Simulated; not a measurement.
A geometry optimisation was started from the structure below. B(O)H, start shape: bent 150.

```xyz
3

B     -0.0671     0.0000    -0.2246
O      1.2909     0.0000     0.1393
H     -1.2238     0.0000     0.0853
```
Charge 0, spin multiplicity 1.

The numbers are results of PBE/6-31G, restricted as run, not measurements.

After 7 energy evaluations the energy has fallen by 24.9 kcal/mol and the intended bonds are there, in a shape that is linear. The end point (C∞v): minimum.

Final geometry:
Bond lengths (Å): B1–O2 1.232, B1–H3 1.176; angles (°): O2–B1–H3 180.0.

Bonds are judged by distance (1.2 times the sum of covalent radii, 1.32 for bridging hydrogen, 1.5 where pieces are held stiffly; atoms across a flat four-ring of two O, N, S or halogen bridges, and doubly bridged s-block atoms, are not joined).
